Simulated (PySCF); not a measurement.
All of these have the formula C3H12OSi2. Computed with PySCF, TDDFT wB97X-D/def2-SVPD, vertical, gas phase, core orbitals frozen in the response. Geometries: PBE0-D3(BJ)/def2-SVP; one conformer of each isolated species. Triplets are in the Tamm–Dancoff approximation. 'Strongest' means the level of largest summed f among the lowest 10 singlets; it needn't be the same kind of state in each.

Question: Rank by computed HOMO–LUMO gap, highest first.
A. `CC[Si@H]([SiH3])OC`
B. `CC[SiH2]O[SiH2]C`
C. `CO[C@@H]([SiH3])C[SiH3]`
D. `CC[Si@H](C)O[SiH3]`
E. `CCO[Si@H](C)[SiH3]`

Answer: B (11.89 eV), D (11.69 eV), E (11.55 eV), A (11.11 eV), C (10.98 eV).

```json
{"SMILES": "CC[SiH2]O[SiH2]C", "gap (eV)": "11.89", "LUMO (eV)": "2.03", "f (strongest)": "0.16", "HOMO (eV)": "-9.86", "strongest (eV)": "8.81", "S1 mainly": "H→L (66%)"}
{"SMILES": "CC[Si@H](C)O[SiH3]", "gap (eV)": "11.69", "LUMO (eV)": "1.90", "f (strongest)": "0.09", "HOMO (eV)": "-9.79", "strongest (eV)": "8.58", "S1 mainly": "H→L (74%)"}
{"SMILES": "CCO[Si@H](C)[SiH3]", "gap (eV)": "11.55", "LUMO (eV)": "1.94", "f (strongest)": "0.26", "HOMO (eV)": "-9.61", "strongest (eV)": "8.14", "S1 mainly": "H→L+1 (57%)"}
{"SMILES": "CC[Si@H]([SiH3])OC", "gap (eV)": "11.11", "LUMO (eV)": "1.84", "f (strongest)": "0.22", "HOMO (eV)": "-9.28", "strongest (eV)": "8.02", "S1 mainly": "H→L (85%)"}
{"SMILES": "CO[C@@H]([SiH3])C[SiH3]", "gap (eV)": "10.98", "LUMO (eV)": "1.93", "f (strongest)": "0.12", "HOMO (eV)": "-9.05", "strongest (eV)": "8.00", "S1 mainly": "H→L (78%)"}
```

H and L stand for HOMO and LUMO.

Time and hardware: 5 timed runs behind this (TDDFT wB97X-D/def2-SVPD; inputs of 18 atoms) needed 1.7 to 4.6 min of wall time each (median 3.3 min), on one thread (processor not recorded).
